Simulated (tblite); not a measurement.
Run record: tight-binding relaxation, `C(O/C=[C](\F)[GeH2][C]#C)C`.

Computed with GFN2-xTB geometry optimisation, gas phase (tblite 0.8.0). Start geometry: from a force field or distance geometry. The command runs a driver script over a list of jobs; the input below is this job's line of settings and its coordinates in Å.

Command:
```bash
OMP_NUM_THREADS=1 python probes_run.py task.json out
```

Input:
```
{"job": {"kind": "relax", "xc": "GFN2-xTB", "basis": "xTB"}, "charge": 0, "multiplicity": 1}
C      3.982300    -1.004200     0.898000
C      3.407000    -0.554200    -0.072900
Ge     2.540300     0.160800    -1.589800
C      0.681700     0.477900    -1.191400
F      0.088100     1.645000    -1.561400
C     -0.016300    -0.460400    -0.529800
O     -1.339800    -0.263800    -0.222800
C     -1.942300    -0.650600     0.994100
C     -3.412200    -0.243100     0.878300
H      4.461300    -1.399700     1.774600
H      3.186600     1.535800    -1.888100
H      2.637700    -0.805500    -2.815500
H      0.459600    -1.392100    -0.212300
H     -1.918100    -1.778600     1.040500
H     -1.473500    -0.195200     1.885800
H     -3.544200     0.555100     0.113900
H     -4.072400    -1.088000     0.638700
H     -3.734700     0.202500     1.848500
```

Output:
```
step      E/eV     max force
  0    -762.50449    1.404
  1    -762.61413    2.281
  2    -762.61951    3.466
  3    -762.70223    0.573
  4    -762.72543    0.446
  5    -762.74674    0.476
  6    -762.75803    0.341
  7    -762.76961    0.341
  8    -762.77890    0.290
  9    -762.78785    0.277
... (103 lines left out)
113    -762.96933    0.022
114    -762.96942    0.033
115    -762.96953    0.032
116    -762.96961    0.018
117    -762.96964    0.017
118    -762.96967    0.018
119    -762.96971    0.019
120    -762.96976    0.020
121    -762.96980    0.012
122    -762.96982    0.009
```

«max force» is the largest atomic force in eV/Å.

From which step on does the largest force stay under 0.1 eV/Å, and how much energy is left to gain from there?

From step 58 (0.096 eV/Å), 10.9 meV above the end.

Summary of the converged run: energy lowered by 10.7 kcal/mol over 122 steps; largest atomic force 0.009 eV/Å at the end.

Give the final coordinates.

0.538 Å rms from the input after alignment:
```
atom  x, y, z in Å
C1     3.7598   -1.1725    0.8883
C2     3.2990   -0.6409   -0.0874
Ge3    2.5833    0.1857   -1.6382
C4     0.6637    0.3235   -1.3994
F5     0.0225    0.9126   -2.4472
C6    -0.0229   -0.1061   -0.3427
O7    -1.3591   -0.0061   -0.2023
C8    -1.9060   -0.5546    0.9827
C9    -3.4098   -0.3397    0.9534
H10    4.1670   -1.6354    1.7424
H11    3.2048    1.5397   -1.8104
H12    2.9115   -0.6520   -2.8383
H13    0.5402   -0.5681    0.4626
H14   -1.6719   -1.6275    1.0363
H15   -1.4634   -0.0599    1.8591
H16   -3.6302    0.7222    0.8896
H17   -3.8373   -0.8336    0.0853
H18   -3.8599   -0.7458    1.8546
```

How long does this job take on one thread, Arm Neoverse N1 (aarch64), shared host with 64 logical CPUs at a one-minute load of 61?

About 1.6 s.
Labels such as C1 count atoms from 1, the log's own numbers from 0.
